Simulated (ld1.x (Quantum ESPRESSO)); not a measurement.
# PBE TM dataset for uranium (U), fully relativistic all-electron reference.

- Element: uranium (U)
- Generator: ld1.x (Quantum ESPRESSO) 7.5
- Type: norm-conserving Troullier–Martins (Kleinman–Bylander form)
- Functional: PBE
- Relativity: fully relativistic
- Frozen core: [Xe] 4f14 5d10 6s2
- Valence charge: 12
- Reference configuration: 5f3 6p6 6d2 7s1 7p0
- Partial waves: 6p (bound): rc 2.55 bohr; 6d (bound): rc 2.95 bohr; 5f (bound): rc 1.34 bohr; 7s (bound): rc 2.80 bohr
- Local potential: the s channel
- Core correction: none

Open shells are filled in proportion to 2j + 1 (rel_dist='average').

**Question.** What does a ghost test show?

**Answer.** No extra level below or beside the all-electron valence levels (p1/2, p3/2, d3/2, d5/2, f5/2, f7/2, s tested).

**Question.** Tests: 5f3 6p6 6d1 7s2 7p0; 5f3 6p6 6d1 7s1 7p0; 5f3 6p6 6d1 7s0 7p0; 5f3 6p6 6d1 7s1 7p1; 5f3 6p6 6d1 7s0 7p1; 5f4 6p6 6d0 7s2 7p0; 5f2 6p6 6d2 7s2 7p0. Which has the largest error in its energy relative to the reference configuration, and how large is it?

**Answer.** 5f3 6p6 6d1 7s0 7p1, with -435 meV (all-electron minus pseudo) on +8.65 eV.

The run behind this took 3.8 s (wall time) on one thread (processor not recorded).
